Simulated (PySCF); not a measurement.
Work out the structure from these simulated measurements.

Formula: C5H13O2P.

- XPS: P2p3/2 137.7, C1s 290.7, C1s 290.7, C1s 290.8, C1s 291.1, C1s 292.0, O1s 536.0, O1s 538.5, P1s 2151.6 eV [ΔSCF SCAN, pcX-2 on the ionised atom, pcseg-1 elsewhere, spin-free X2C, 2p3/2 from a spin–orbit splitting computed afterwards within the 2p shell]
- 1H NMR: chemical shifts (computed TMS as zero) by class: 3.57 (1 H), 3.49 (1 H), 2.32 (1 H), 1.94 (1 H), 1.62 (1 H), 1.22 (1 H), 1.16 (3 H), 1.08 (3 H), 0.87 (1 H) ppm [GIAO KT2/pcSseg-1]
- 13C NMR: chemical shifts (computed TMS as zero) by class: 62.2 (1 C), 32.9 (1 C), 18.8 (1 C), 18.2 (1 C), 12.6 (1 C) ppm [GIAO KT2/pcSseg-1]
- Polarisability: 92.6 au [CAM-B3LYP/def2-SVPD]
- NMR, other nuclei: isotropic shieldings of nuclei other than C and H, by class: 242 (1 O), 326 (1 O), 313 (1 P) ppm [GIAO KT2/pcSseg-1]
- Rotational structure: rotational constants A, B, C: 2.410, 1.027, 0.890 GHz [PBE0-D3(BJ)/def2-SVP]
- Valence photoelectron: vertical ionisation energy: 9.62 eV [ΔSCF CAM-B3LYP/def2-SVPD]
- UV, strongest line: among the 10 lowest singlet transitions: S8 at 8.39 eV (148 nm, f = 0.068) [TDDFT CAM-B3LYP/def2-SVPD]
- Dipole: 4.62 D [CAM-B3LYP/def2-SVPD]

Gas-phase values; electronic properties from PySCF, density fitting. Levels stand in brackets. One conformer (not necessarily the lowest) at the PBE0-D3(BJ)/def2-SVP geometry, without solvent, vibrations or thermal averaging. Each NMR value is the plain mean over a class of atoms that symmetry, rotation or inversion makes alike.

**Question.** What is the compound? Reason from the data.

**Answer.** Numbering: `[CH3:1][CH2:2][CH2:3][P@@:4]([CH3:5])(=[O:6])[CH2:7][OH:8]`. 5 carbons fall into 5 classes; from least to most shielded: carbinol carbon (C–OH) [C7] (62.2 ppm), sp3 carbon bound to phosphorus [C3] (32.9 ppm), chain CH2 carbon [C2] (18.8 ppm), methyl carbon [C1] (18.2 ppm), sp3 carbon bound to phosphorus [C5] (12.6 ppm). Hydrogen classes from least to most shielded: 1 H on a carbinol carbon (C–OH), C7 (3.57 ppm), 1 H on a carbinol carbon (C–OH), C7 (3.49 ppm), 1 H on an alcohol oxygen, O8 (2.32 ppm), 1 H on a chain CH2 carbon, C2 (1.94 ppm), 1 H on an sp3 carbon bound to phosphorus, C3 (1.62 ppm), 1 H on a chain CH2 carbon, C2 (1.22 ppm), 3 H on an sp3 carbon bound to phosphorus, C5 (1.16 ppm, a mean of values up to 1.1 ppm apart in this geometry), 3 H on a methyl carbon, C1 (1.08 ppm, a mean of values up to 0.5 ppm apart in this geometry), 1 H on an sp3 carbon bound to phosphorus, C3 (0.87 ppm). The other shieldings belong to: 242 ppm, phosphoryl oxygen [O6]; 326 ppm, alcohol oxygen [O8]; 313 ppm, phosphoryl phosphorus [P4]. The core levels belong to: P2p3/2 137.7 eV, phosphoryl phosphorus [P4]; C1s 290.7 eV, sp3 carbon bound to phosphorus [C3]; C1s 290.7 eV, methyl carbon [C1]; C1s 290.8 eV, chain CH2 carbon [C2]; C1s 291.1 eV, sp3 carbon bound to phosphorus [C5]; C1s 292.0 eV, carbinol carbon (C–OH) [C7]; O1s 536.0 eV, phosphoryl oxygen [O6]; O1s 538.5 eV, alcohol oxygen [O8]; P1s 2151.6 eV, phosphoryl phosphorus [P4]. The first electron is taken from the HOMO, whose largest Löwdin shares are 0.39 on the phosphoryl oxygen, 0.19 on the alcohol oxygen, 0.12 on the phosphoryl phosphorus and 0.12 on the carbinol carbon (C–OH). The optimised geometry has point group C1 and is an asymmetric top. Structure: `CCC[P@@](C)(=O)CO`. Computed isomers that give other values at the same levels: `CC[P@](C)(=O)COC` (core binding energies: P2p3/2 137.5, C1s 290.5, C1s 290.6, C1s 290.7, C1s 291.9, C1s 292.5, O1s 535.7, O1s 538.8, P1s 2151.4 eV); `COCCPCOC` (rotational constant A: 2.920 GHz; this holds for the one conformer computed); `CC[P@H](=O)CCCO` (rotational constant A: 3.002 GHz; this holds for the one conformer computed). The assignments are read from this structure; whether some other isomer fits the data as well wasn't checked. The mirror image fits equally.

Conformer computed: `[CH3:1][CH2:2][CH2:3][P@@:4]([CH3:5])(=[O:6])[CH2:7][OH:8]`: C1–C2–C3–P4 -173°, C2–C3–P4–C5 -80°, C3–P4–C7–O8 -83°, H–O8–C7–P4 -35°.

Cost: 7 timed runs behind this (inputs of 21 atoms) took 93 s to 17 min of wall time each (median 3 min), on one thread of various Arm Neoverse and Intel Xeon processors. For example: KT2/pcSseg-1 NMR shielding, 93 s; PBE0-D3(BJ)/def2-SVP geometry optimisation (3 runs), 2.6 to 4.9 min each; TDDFT CAM-B3LYP/def2-SVPD, 17 min. Each time covers all that its run computed. The hosts were shared with other jobs, which can slow a run.
